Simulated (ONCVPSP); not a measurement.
**Zn: excitation energies, all-electron against ONCV**

zinc (Zn), optimised norm-conserving Vanderbilt (ONCV), made with ONCVPSP 4.0.1 (PBE, scalar-relativistic). Core [Ne], reference 3s2 3p6 3d10 4s2. Waves: 3s+4s: rc 1.10 bohr, ncon 4, nbas 9, qcut 13.3 1/bohr, 2 projectors; 3p: rc 0.65 bohr, ncon 3, nbas 7, qcut 11 1/bohr, 1 projector; 3d: rc 0.95 bohr, ncon 3, nbas 8, qcut 13.6 1/bohr, 2 projectors, debl 1.7 Ha. Local part: polynomial inside 0.40 bohr (lpopt 5, dvloc0 4 Ha). Core correction: Teter function, fcfact 5, rcfact 1.8.

Energies are relative to the spin-unpolarised reference configuration 3s2 3p6 3d10 4s2; without spin polarisation the order of configurations can differ from experiment.

| valence configuration | charge | ΔE all-electron (eV) | error AE − PS (meV) |
| --- | --- | --- | --- |
| 3s2 3p6 3d10 4s1 | +1 | 9.889 | -66 |
| 3s2 3p6 3d10 4s0 | +2 | 28.331 | +0.6 |
| 3s2 3p6 3d9 4s0 | +3 | 68.865 | -15 |
| 3s2 3p5 3d10 4s2 | +1 | 92.032 | -23 |

Time and hardware: the ONCVPSP run behind this took 2.6 s on one thread (processor not recorded).
